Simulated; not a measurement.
The gradient vanishes at this geometry of [YH2]+ (point group D∞h).

```xyz
3

Y      0.0000     0.0000     0.0000
H      0.0000     0.0000     1.9957
H      0.0000     0.0000    -1.9957
```
Charge +1, spin multiplicity 1.

Minimum or saddle, according to PBE0-D3(BJ)/def2-TZVP with def2 ECPs, restricted as run?

Saddle of order 2, 1076i, 1076i cm⁻¹. Harmonic wavenumbers (cm⁻¹): 1076i, 1076i, 1368, 1630. The lowest imaginary mode moves mainly H2, H3. Stepping along it and relaxing lowers the energy by 126.2 kJ/mol: the bonds are kept, in a shape that is bent, 107° (that point against this one: H–Y 1.88 against 2.00 Å; sorted bond angles differing by up to 73°), and the point group is then C2v (minimum). The finite-difference Hessian keeps the D3 coordination weights fixed.
